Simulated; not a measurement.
Gas-phase electronic energies from the program, PBE0-D4/def2-TZVP geometries. CCSD(T)/CBS adds triple-zeta CCSD(T) − MP2 to the extrapolated MP2 energy (def2 sets, frozen cores). This one scheme is used for every species. Functionals use def2-TZVPP. Each species was taken in one conformer, which may not be the lowest.

Consider the silylene formation by 1,1-elimination: `BB[SiH2]C` → `BB` + `C[SiH]`.

Q: Is it downhill or uphill in electronic energy at CCSD(T)/CBS, and by how much? (An estimate is asked.)

A: Computed: Uphill: ΔE = +54.6 kcal/mol.

Q: What do these levels give: PBE-D4, revPBE-D4, BHLYP-D4, ωB97X-V, B2PLYP, PBE-QIDH, PBE, BLYP, r2SCANh, CCSD/def2-SVP, MP2/def2-QZVPP, SCS-MP2/def2-QZVPP? (Best estimate.)

A: The calculation gave: PBE-D4 57.9, revPBE-D4 56.3, BHLYP-D4 54.9, ωB97X-V 56.9, B2PLYP 52.9, PBE-QIDH 58.7, PBE 56.1, BLYP 48.2, r2SCANh 59.8, CCSD/def2-SVP 50.6, MP2/def2-QZVPP 57.2, SCS-MP2/def2-QZVPP 54.2 kcal/mol.

Largest T1 diagnostic among the species: 0.013.

The D4 term adds +2.9 kcal/mol with B3LYP and +1.6 kcal/mol with PBE0; it sums over pairs of atoms, weighted by their polarisabilities, and B3LYP, whose exchange is more repulsive, gets the larger term. In def2-TZVPP, CCSD(T) changes the Hartree–Fock value by +5.7 kcal/mol (the triples alone add +1.3 kcal/mol) and MP2 changes it by +8.8 kcal/mol. At CCSD(T), def2-SVP lies −3.0 kcal/mol from the extrapolated value and def2-TZVPP −1.2 kcal/mol.

B3LYP here is the variant with VWN-RPA as its local correlation; programs differ in this.

Wall-clock times of runs on species here (6 to 12 atoms): CCSD(T)/def2-SVP single point (3 runs), 0.25 to 4.8 s each; BHLYP-D4/def2-TZVPP single point (3 runs), 0.75 to 4.4 s each; PBE0-D4/def2-TZVP relaxation (3 runs), 2.6 s to 1.8 min each; CCSD(T)/def2-QZVPP single point, 3.9 min. They ran on 2 threads of Arm Neoverse V1 (where recorded). Some hosts were shared, and the program was a development build.
